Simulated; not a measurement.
Nudged elastic band run: C$_{2}$H$_{8}$AlN

input.yaml

```yaml
crystal:
  periodic: [false, false, false]
  atoms:
    - { symbol: C, position_ang: [-1.385882, 1.709733, -0.201728] }
    - { symbol: Al, position_ang: [-0.725741, -0.075729, -0.039696] }
    - { symbol: C, position_ang: [1.171365, -0.405605, 0.109127] }
    - { symbol: "N", position_ang: [1.687084, -1.854265, 0.231081] }
    - { symbol: H, position_ang: [-1.974664, 1.839955, -1.118319] }
    - { symbol: H, position_ang: [-2.056822, 1.966924, 0.627564] }
    - { symbol: H, position_ang: [-0.595254, 2.467655, -0.219144] }
    - { symbol: H, position_ang: [-1.669768, -1.246245, -0.024501] }
    - { symbol: H, position_ang: [1.707284, 0.025152, -0.756912] }
    - { symbol: H, position_ang: [1.587924, 0.129077, 0.982945] }
    - { symbol: H, position_ang: [1.221853, -2.354134, -0.588255] }
    - { symbol: H, position_ang: [1.109622, -2.257718, 1.031937] }
basis:
  gaussian: { orbitals: STO-3G }
hamiltonian:
  xc: r2scan
neb:
  order_check: false
  images: 7
  f_tol: 0.03
  max_iterations: 60
  initial_path: idpp
  final_atoms:
    - { symbol: C, position_ang: [-1.22857942, 1.36874296, -0.45512837] }
    - { symbol: Al, position_ang: [-0.66655291, -0.19219997, 0.50187101] }
    - { symbol: C, position_ang: [1.18425659, -0.39275916, 0.86991624] }
    - { symbol: "N", position_ang: [0.73318614, -1.11539633, -0.46031914] }
    - { symbol: H, position_ang: [-1.99589464, 1.14561542, -1.20671774] }
    - { symbol: H, position_ang: [-1.6642274, 2.12499855, 0.20936939] }
    - { symbol: H, position_ang: [-0.4039022, 1.86152044, -0.98410817] }
    - { symbol: H, position_ang: [-1.61962839, -1.17039629, 1.11991373] }
    - { symbol: H, position_ang: [1.95601524, 0.34779896, 0.61877392] }
    - { symbol: H, position_ang: [1.60785042, -1.14562208, 1.54875319] }
    - { symbol: H, position_ang: [0.92957282, -2.14536075, -0.43184123] }
    - { symbol: H, position_ang: [1.24490475, -0.74214176, -1.29638383] }
```

Run as:

```bash
$ dft run input.yaml --threads 1 --pin off --max-ram 2048MiB --backend cpu --events-out ev --progress --plain --runs-dir out
```

Output, in part (warnings, iteration lines, the closing report on the highest movable image, with atoms numbered from 0):

```
NEB end point (image 0): max|allowed force component| = 1.054e-2 eV/Å (the criterion of neb.relax_end_points is 1.000e-2)
NEB end point (image 8): max|allowed force component| = 1.118e-2 eV/Å (the criterion of neb.relax_end_points is 1.000e-2)
NEB iter   1: max|band force component| = 2.473e0 eV/Å  barrier→ = 0.7270 eV  barrier← = 1.5432 eV  Δτ_max = 0.2000 Å  (188 SCF iters)
NEB iter   2: max|band force component| = 7.703e-1 eV/Å  barrier→ = 0.1360 eV  barrier← = 0.9522 eV  Δτ_max = 0.1285 Å  (160 SCF iters)
NEB iter   3: max|band force component| = 3.730e-1 eV/Å  barrier→ = 0.0786 eV  barrier← = 0.8948 eV  CI = image 2  Δτ_max = 0.2000 Å  (162 SCF iters)
NEB iter   4: max|band force component| = 1.844e-1 eV/Å  barrier→ = 0.0979 eV  barrier← = 0.9141 eV  CI = image 2  Δτ_max = 0.1104 Å  (162 SCF iters)
NEB iter   5: max|band force component| = 1.233e-1 eV/Å  barrier→ = 0.0944 eV  barrier← = 0.9107 eV  CI = image 2  Δτ_max = 0.0794 Å  (165 SCF iters)
NEB iter   6: max|band force component| = 5.736e-2 eV/Å  barrier→ = 0.0909 eV  barrier← = 0.9071 eV  CI = image 2  Δτ_max = 0.1837 Å  (167 SCF iters)
NEB iter   7: max|band force component| = 1.555e-1 eV/Å  barrier→ = 0.0830 eV  barrier← = 0.8993 eV  CI = image 2  Δτ_max = 0.0923 Å  (163 SCF iters)
NEB iter   8: max|band force component| = 1.155e-1 eV/Å  barrier→ = 0.0778 eV  barrier← = 0.8941 eV  CI = image 2  Δτ_max = 0.0924 Å  (164 SCF iters)
NEB iter   9: max|band force component| = 2.199e-1 eV/Å  barrier→ = 0.0744 eV  barrier← = 0.8907 eV  CI = image 2  Δτ_max = 0.0458 Å  (161 SCF iters)
NEB iter  10: max|band force component| = 1.167e-1 eV/Å  barrier→ = 0.0729 eV  barrier← = 0.8892 eV  CI = image 2  Δτ_max = 0.0921 Å  (160 SCF iters)
NEB iter  11: max|band force component| = 8.889e-2 eV/Å  barrier→ = 0.0721 eV  barrier← = 0.8883 eV  CI = image 2  Δτ_max = 0.0574 Å  (163 SCF iters)
NEB iter  12: max|band force component| = 3.529e-2 eV/Å  barrier→ = 0.0718 eV  barrier← = 0.8880 eV  CI = image 2  Δτ_max = 0.0245 Å  (160 SCF iters)
NEB iter  13: max|band force component| = 2.083e-2 eV/Å  barrier→ = 0.0717 eV  barrier← = 0.8879 eV  CI = image 2  Δτ_max = 0.0000 Å  (304 SCF iters)
Total energy: -10163.61096961 eV, -373.5058139900 hartree
Atom 0 at    -1.354362     1.707100    -0.447052 Å, force    -0.000976     0.001593     0.003350 eV/Å
Atom 1 at    -0.736857    -0.071268    -0.127838 Å, force     0.001650    -0.000055    -0.003472 eV/Å
Atom 2 at     1.123306    -0.410074     0.230425 Å, force    -0.005976     0.012118     0.004450 eV/Å
Atom 3 at     1.588610    -1.883158     0.188260 Å, force     0.012802    -0.006822    -0.009204 eV/Å
Atom 4 at    -1.711505     1.825648    -1.477867 Å, force    -0.000371    -0.000660    -0.000474 eV/Å
Atom 5 at    -2.202117     1.966811     0.198601 Å, force     0.000107     0.000610    -0.000466 eV/Å
Atom 6 at    -0.584240     2.469764    -0.289100 Å, force     0.000015    -0.000785    -0.000287 eV/Å
Atom 7 at    -1.678070    -1.243507    -0.163272 Å, force     0.000389     0.000410    -0.000617 eV/Å
Atom 8 at     1.744620     0.131608    -0.509591 Å, force    -0.001339    -0.000882    -0.000664 eV/Å
Atom 9 at     1.421144     0.024913     1.201142 Å, force     0.000803    -0.000117    -0.001658 eV/Å
Atom 10 at     0.700703    -2.447163     0.023308 Å, force    -0.006788    -0.003587     0.000964 eV/Å
Atom 11 at     1.765769    -2.125875     1.207084 Å, force    -0.000318    -0.001823     0.008077 eV/Å
Dipole moment:    -0.322969     0.113529     0.219388 e Å
```

The run converged. A vibrational analysis at the climbing image gives one clearly imaginary mode, 271i cm⁻¹: a first-order saddle point. Limits of this set-up: minimal basis.

Final band (atoms are numbered from 1 in the order of the input):

```tsv
image	path coordinate (Å)	energy (eV)	Al2–N4 (Å)	dihedral H10–C3–N4–H11 (°)
0	0.00	0.000	3.01	177
1	0.61	0.027	3.01	153
2	1.22	0.072	2.96	122
3	2.12	-0.038	2.88	77
4	3.01	-0.083	2.83	55
5	3.90	-0.086	2.64	45
6	4.79	-0.395	2.12	31
7	5.69	-0.742	1.95	17
8	6.58	-0.816	1.93	0
```

The run took 4.9 min on 1 thread of Intel(R) Xeon(R) Processor @ 2.70GHz, on a shared host, peak memory 0.13 GiB.
